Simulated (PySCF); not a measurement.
Geometry:
```csv
atom,x (Å),y (Å),z (Å)
F1,-3.559,0.565,-0.204
C2,-2.265,0.308,-0.130
C3,-1.625,-0.881,-0.077
C4,-0.239,-0.534,-0.007
C5,0.968,-1.226,0.070
C6,2.115,-0.458,0.122
N7,2.140,0.873,0.102
C8,1.013,1.549,0.030
C9,-0.199,0.878,-0.026
O10,-1.461,1.383,-0.102
H11,-2.062,-1.856,-0.087
H12,1.002,-2.303,0.089
H13,3.089,-0.925,0.183
H14,1.083,2.626,0.016
```

One computed conformer, relativity neglected, no solvent. Coordinates at the GFN2-xTB level; shieldings: GIAO PBE0/pcSseg-1; PySCF.

Predict the 2D correlation tables (HSQC, COSY, HMBC).

Results:



HSQC (one-bond C–H):
| δH | δC |
| --- | --- |
| 9.04 (H14) | 137.7 (C8) |
| 8.86 (H13) | 149.2 (C6) |
| 7.69 (H12) | 119.6 (C5) |
| 6.17 (H11) | 85.9 (C3) |

COSY cross peaks (H two or three bonds apart, from the bond graph; peaks can be absent where the dihedral angle is near 90°):
| δH | δH |
| --- | --- |
| 8.86 (H13) | 7.69 (H12) |

HMBC (two and three bonds, from the bond graph; two-bond peaks within aromatic rings are usually weak or absent):
| δH | δC |
| --- | --- |
| 9.04 (H14) | 150.8 (C9), 149.2 (C6), 141.1 (C4) |
| 8.86 (H13) | 141.1 (C4), 137.7 (C8), 119.6 (C5) |
| 7.69 (H12) | 150.8 (C9), 149.2 (C6), 141.1 (C4), 85.9 (C3) |
| 6.17 (H11) | 172.7 (C2), 150.8 (C9), 141.1 (C4), 119.6 (C5) |

References, each an isolated molecule treated in the same way: TMS for 1H (31.72 ppm) and 13C (186.93 ppm).

Shifts are as computed. Against solution values, carbons near 30 ppm lie about +3 ppm off and those near 130 ppm about +5 ppm (rms about the fit 2.1 ppm; single classes can miss by 10 ppm). Of 1328 compounds with measured shifts, 309 miss one by over three times the rms of a fit or turn the order of signals round; such compounds aren't used in these exercises. Signals without a measured value on file couldn't be tested in this way; 1H shifts scatter by 0.2 ppm about their fit, and single ones miss by 0.5 ppm.

Timing: the PBE0/pcSseg-1 NMR shielding run behind this (14 atoms in its input) took 46 s on one thread of Arm Neoverse N1, with a peak memory of 0.83 GiB. The host was shared, so the time is rough.
